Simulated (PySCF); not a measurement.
H₃O₂, charge +1. Atoms are numbered in the order given.

```xyz
5

O      0.7711    -0.1406     0.0000
O     -0.6583     0.1220     0.0000
H      1.1189     0.7795     0.0000
H     -1.0109    -0.3155     0.8128
H     -1.0109    -0.3155    -0.8128
```
Charge +1, spin multiplicity 1.

Coordinates come from a B3LYP-D3(BJ)/def2-TZVP optimisation. The isomer is the one that the SMILES or the coordinates give; other isomers of the formula were not compared.

Level of theory: B3LYP/def2-TZVPD in PySCF.

Mulliken values depend strongly on the basis, most of all with diffuse functions as here. ESP charges are fitted to the potential on shells at 1.4 to 2.0 van der Waals radii. Atomic charges (e):

```json
[
 {"atom": "O1", "ESP fit": "-0.22", "Mulliken": "-0.19", "IAO": "-0.24", "meta-Löwdin": "-0.22"},
 {"atom": "O2", "ESP fit": "-0.33", "Mulliken": "-0.17", "IAO": "-0.16", "meta-Löwdin": "-0.11"},
 {"atom": "H3", "ESP fit": "0.49", "Mulliken": "0.42", "IAO": "0.45", "meta-Löwdin": "0.42"},
 {"atom": "H4", "ESP fit": "0.53", "Mulliken": "0.47", "IAO": "0.48", "meta-Löwdin": "0.45"},
 {"atom": "H5", "ESP fit": "0.53", "Mulliken": "0.47", "IAO": "0.48", "meta-Löwdin": "0.45"}
]
```
